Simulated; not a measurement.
Input (r2SCAN0/def2-TZVPD):

Input:
```yaml
crystal:
  periodic: [false, false, false]
  atoms:
    - {symbol: F, position_ang: [-1.32388716, -0.37054190, 0.06138857]}
    - {symbol: Si, position_ang: [-0.01157226, 0.43205305, -0.00961660]}
    - {symbol: F, position_ang: [1.34188846, -0.30154062, -0.04642942]}
basis:
  gaussian:
    orbitals: def2-TZVPD
hamiltonian:
  xc: {name: r2SCAN0}
total_charge: 1
magnetization: {spin_polarized: true, initial_magnetization: 1}
output: {forces: true}
```

Output:

```
Functional definition: r2SCAN0
integrals: 0.04 GiB planned
690 factors; their error is unknown
mean field: 0.50 GiB planned
mean field evaluation 1: about -13289.0605 eV, gradient 6.8e1 eV
mean field evaluation 2: about -13250.0124 eV, gradient 1.3e2 eV
mean field evaluation 4: about -13302.2012 eV, gradient 1.6e0 eV
mean field evaluation 8: about -13302.2361 eV, gradient 2.9e-2 eV
mean field evaluation 16: about -13302.2361 eV, gradient 2.8e-5 eV
mean field -13302.23611929 eV, -488.8481608046 hartree, gradient 2.8e-5 eV, S^2 0.752999; 0 other end points of the search recorded, 0 dependent functions left out
the calculation of the forces begins
reference -13302.23612957 eV, -488.8481611820 hartree; 16, 15 occupied and 107, 108 virtual orbitals, 690 factors
Total energy: -13302.23612957 eV, -488.8481611820 hartree
Atom 0 at    -1.323887    -0.370542     0.061389 Å, force     0.661507     0.363653    -0.034838 eV/Å
Atom 1 at    -0.011572     0.432053    -0.009617 Å, force     0.018550    -0.692581     0.015415 eV/Å
Atom 2 at     1.341888    -0.301541    -0.046429 Å, force    -0.680058     0.328928     0.019422 eV/Å
Dipole moment:    -0.016229     0.605898    -0.013486 e Å
```
